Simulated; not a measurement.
The numbers below are computed, except where a source is named.
Ionisation ladder of radium, from Ra to Ra7+. Each ion is in the ground configuration listed by NIST, and IE = E(next ion) - E(this ion). Code: a radial shooting solver on a logarithmic mesh with Libxc functionals. Model: scalar-relativistic Kohn-Sham, PBE, spin-polarised, spherical densities, finite nucleus; open shells are filled with parallel spins first (spin-orbit coupling, left out, can overturn this in heavy ions); Fermi nuclear charge, rms radius 5.7211 fm.

| species | configuration | E (hartree) | IE, Delta-SCF (eV) | -e(HOMO) (eV) | HOMO | <r> HOMO (bohr) | IE, NIST (eV) | kind | error (eV) |
|---|---|---|---|---|---|---|---|---|---|
| Ra | [Rn] 7s2 | -24962.9489 | 5.290 | 3.280 | 7s | 4.74 | 5.278 | exp. | +0.012 |
| Ra+ | [Rn] 7s1 | -24962.7545 | 10.292 | 7.978 | 7s up | 4.28 | 10.147 | exp. | +0.145 |
| Ra2+ | [Rn] | -24962.3763 | 33.593 | 28.664 | 6p | 2.06 | 31 | theory | +2.593 |
| Ra3+ | [Hg] 6p5 | -24961.1417 | 43.741 | 38.630 | 6p down | 2.00 | 41 | theory | +2.741 |
| Ra4+ | [Hg] 6p4 | -24959.5343 | 54.205 | 48.952 | 6p down | 1.94 | 53 | theory | +1.305 |
| Ra5+ | [Hg] 6p3 | -24957.5423 | 68.195 | 62.521 | 6p up | 1.88 | 64 | theory | +4.195 |
| Ra6+ | [Hg] 6p2 | -24955.0362 | 79.758 | 73.986 | 6p up | 1.84 | 82 | theory | -2.242 |
| Ra7+ | [Hg] 6p1 | -24952.1051 | 91.492 | 85.647 | 6p up | 1.80 | 97 | theory | -5.508 |

Reference values: NIST Atomic Spectra Database (exp. = measured, semi-emp. = semi-empirical, theory = theoretical value adopted there). Errors are taken from the NIST values before rounding. The ionisation energy per charge of the ion left behind rises most, in proportion, at Ra2+ ([Rn]), from 5.146 to 11.198 eV. Open shells are spherical and high-spin; term and fine-structure splittings are not resolved. Spin-orbit splitting is averaged out at the scalar-relativistic level.

Timing: 9 timed runs behind this needed 0.29 to 3.9 s of wall time each (median 0.32 s), on one thread (processor not recorded).
